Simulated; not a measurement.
A nudged elastic band was laid between two geometries of BrCl₂H₄NSi₂ (10 atoms, charge 0, multiplicity 1).

These are results of an electronic-structure code, RKS PBE0-D4/def2-SVP, not measurements.

```
movable images  : 7
climbing image  : yes
spring          : 5.0 eV/Å²
optimiser       : quadratic models (default)
start path      : through a guess of the saddle point
force threshold : 0.05 eV/Å
iteration limit : 33
end points      : relaxed
```

Initial state:

```xyz
10
Properties=species:S:1:pos:R:3
N 0.814 -1.664 -0.295
Si -0.246 -0.361 -0.626
Cl 0.089 0.570 -2.455
Br -2.297 -1.213 -0.659
Si -0.102 1.291 1.017
Cl -1.351 2.846 0.465
H 0.611 -2.584 -0.671
H 1.814 -1.498 -0.240
H -0.543 0.754 2.336
H 1.295 1.807 1.131
```

Final state:

```xyz
10
Properties=species:S:1:pos:R:3
N 0.943 -1.577 -0.375
Si -0.167 -0.310 -0.680
Cl 0.422 0.553 -2.460
Br -2.296 -0.968 -0.911
Si -0.130 1.273 1.037
Cl -1.634 2.648 0.675
H 0.831 -2.156 0.451
H 1.309 -2.114 -1.156
H -0.375 0.617 2.355
H 1.180 1.983 1.069
```

Q: Which bonds break or form, and what moves?

A: No bond is made or broken. The dihedral H8–N1–Si2–Br4 goes from 180 to 83°.

Q: What energy profile does the band end with?

A: The forces met the threshold. The highest image is number 4 of 0 to 8, 0.6 kcal/mol above the first end and 0.7 kcal/mol above the last; the last end lies 0.1 kcal/mol below the first. A vibrational analysis at the climbing image gives one clearly imaginary mode, 140i cm⁻¹: a first-order saddle point.

```csv
image,path coordinate (Å),energy (kcal/mol),dihedral H8–N1–Si2–Br4 (°)
0,0.00,0.0,180
1,0.26,0.1,169
2,0.53,0.3,158
3,0.79,0.5,147
4,1.06,0.6,136
5,1.34,0.4,121
6,1.62,0.2,105
7,1.91,0.0,93
8,2.19,-0.1,83
```

Q: What is the geometry of the highest image?

A: 
```xyz
10
Properties=species:S:1:pos:R:3:forces:R:3
N 0.890 -1.651 -0.385 0.02 0.00 -0.02
Si -0.187 -0.342 -0.614 -0.01 0.03 0.02
Cl 0.299 0.598 -2.395 0.00 -0.01 0.00
Br -2.276 -1.125 -0.656 -0.01 -0.01 -0.01
Si -0.140 1.305 1.041 0.00 0.00 0.00
Cl -1.459 2.803 0.483 0.00 0.00 0.01
H 0.561 -2.553 -0.062 -0.02 -0.01 0.01
H 1.737 -1.720 -0.937 0.00 0.00 0.00
H -0.571 0.746 2.356 0.01 0.00 -0.01
H 1.227 1.888 1.171 0.00 0.00 0.00
```

Q: What are the harmonic wavenumbers there?

A: 140i, 36, 57, 103, 124, 189, 225, 244, 300, 354, 469, 505, 547, 580, 688, 806, 816, 898, 932, 1520, 2232, 2244, 3616, 3726 cm⁻¹.

The run took 5.5 min on 2 threads of Arm Neoverse V2, with other jobs on the host, peak memory 0.44 GiB.
